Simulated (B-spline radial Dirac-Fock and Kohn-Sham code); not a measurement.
Conversion-electron coefficients: Hs, 321 keV

Z = 108 (hassium), transition energy 321 keV. Level of theory: a Dirac-Hartree-Slater potential of the neutral atom with a Latter tail (no hole, which puts coefficients of high multipoles low close above an edge), finite nucleus with surface currents; a B-spline atomic structure program. Subshells that would emit electrons below 1 keV are left out.

```
subshell  electron energy (keV)        E1        E5        M3        M4       M5
       K                 146.91    0.0375     0.636      8.03      11.5     16.6
      L1                 286.15   0.00571      6.19      6.02      18.8     60.4
      L2                 287.05   0.00273      45.6      1.51      5.80     22.0
      L3                 295.96   0.00112      6.20      2.50      19.1      116
      M1                 311.73   0.00136      2.41      1.80      6.25     22.3
      M2                 312.18  0.000701      15.9     0.480      1.98     8.03
      M3                 314.32  0.000314      2.11     0.843      6.92     45.4
      M4                 315.04  1.35e-05      1.34    0.0183     0.193     1.58
      M5                 315.42  1.33e-05     0.470   0.00457     0.173     2.53
      N1                 318.40  0.000392     0.786     0.547      1.95     7.16
      N2                 318.62  0.000201      4.93     0.145     0.609     2.52
      N3                 319.22  9.18e-05     0.649     0.258      2.16     14.4
      N4                 319.57  4.61e-06     0.486   0.00655    0.0699    0.581
      N5                 319.67  4.54e-06     0.170   0.00163    0.0627    0.933
      N6                 320.13  3.13e-08  0.000981  6.64e-06  0.000236  0.00440
      N7                 320.16  4.00e-08  0.000900  4.35e-07  3.39e-05  0.00222
   total                           0.0504      90.3      22.5      77.3      330
```

Q: For a pure E1 transition, what fraction of decays emits a photon?

A: 1/(1 + α) = 0.952 with the total α = 0.0504; the total includes the outer subshells that are not listed.

Run: 1.5 s of CPU time on 1 thread of AMD EPYC 9R45 (shared host), peak memory 0.55 GiB.

Values without a named source are computed, but for edge energies of neutral atoms, which are taken from tables.
